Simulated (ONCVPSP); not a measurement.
PBEsol ONCV dataset for At (Z = 85), fully relativistic all-electron reference.

ONCVPSP 4.0.1 was run on this input:

```
# ATOM AND REFERENCE CONFIGURATION
# atsym  z   nc   nv     iexc    psfile
  At 85.00   13    2  -116133      upf
#
#   n    l    f
    1    0    2.00
    2    0    2.00
    2    1    6.00
    3    0    2.00
    3    1    6.00
    3    2   10.00
    4    0    2.00
    4    1    6.00
    4    2   10.00
    4    3   14.00
    5    0    2.00
    5    1    6.00
    5    2   10.00
    6    0    2.00
    6    1    5.00
#
# PSEUDOPOTENTIAL AND OPTIMIZATION
# lmax
    1
#
#   l,   rc,      ep,       ncon, nbas, qcut
    0    1.40    0.00    4    7    5.30
    1    2.35    0.00    3    8    3.50
#
# LOCAL POTENTIAL
# lloc, lpopt,  rc(5),   dvloc0
    4    4    1.35    4.00
#
# VANDERBILT-KLEINMAN-BYLANDER PROJECTORs
# l, nproj, debl
    0    1    0.90
    1    2    2.50
#
# MODEL CORE CHARGE
# icmod, fcfact, rcfact
    1    0.40    0.00
#
# LOG DERIVATIVE ANALYSIS
# epsh1, epsh2, depsh
   -2.00    5.00    0.02
#
# OUTPUT GRID
# rlmax, drl
    6.00    0.01
#
# TEST CONFIGURATIONS
# ncnf
    4
# nvcnf
#   n    l    f
    2
    6    0    2.00
    6    1    4.00
#
    2
    6    0    2.00
    6    1    3.00
#
    2
    6    0    2.00
    6    1    2.00
#
    2
    6    0    2.00
    6    1    1.00
#
```

Command:

```bash
oncvpspr.x < At.dat > At.out
```

Resulting log (shortened: citation, most of the input echo, consistency checks and plot data are left out):

```
ONCVPSP  (Optimized Norm-Conservinng Vanderbilt PSeudopotential)
relativistic version 4.0.1

#   n    l    f        energy (Ha)
    1    0    2.00    -3.5178735D+03
    2    0    2.00    -6.3713798D+02
    2    1    6.00    -5.1711639D+02    -6.1264207D+02
    3    0    2.00    -1.5541367D+02
    3    1    6.00    -1.2280637D+02    -1.4433963D+02
    3    2   10.00    -1.0028648D+02    -1.0481418D+02
    4    0    2.00    -3.6580344D+01
    4    1    6.00    -2.6346136D+01    -3.1727267D+01
    4    2   10.00    -1.7488210D+01    -1.8491330D+01
    4    3   14.00    -7.0102091D+00    -7.2488743D+00
    5    0    2.00    -6.8248974D+00
    5    1    6.00    -3.9916178D+00    -5.0907811D+00
    5    2   10.00    -1.3877048D+00    -1.5317739D+00
    6    0    2.00    -7.0910075D-01
    6    1    5.00    -2.1718926D-01    -3.2698073D-01

Reference configufation results
  iterations    24
  all-electron total energy (Ha)   -2.29216628D+04

Begin loop to  construct optimized pseudo wave functions
and semi-local pseudopoentials for all angular momenta

Calculating optimized projector #   1

 for l=   0

    Fraction of norm inside rc  0.173004
    Optimizing pswf for qcut=   5.31 a_B^-1,  ecut=  14.10 Ha

optimize: ERROR ps0norm > uunorm, code will stop
```

The run stopped because the continuity conditions at rc already need more norm inside rc than the all-electron wave has, so norm conservation cannot be met.

The run took about 0.34 s on one core of a shared server CPU.
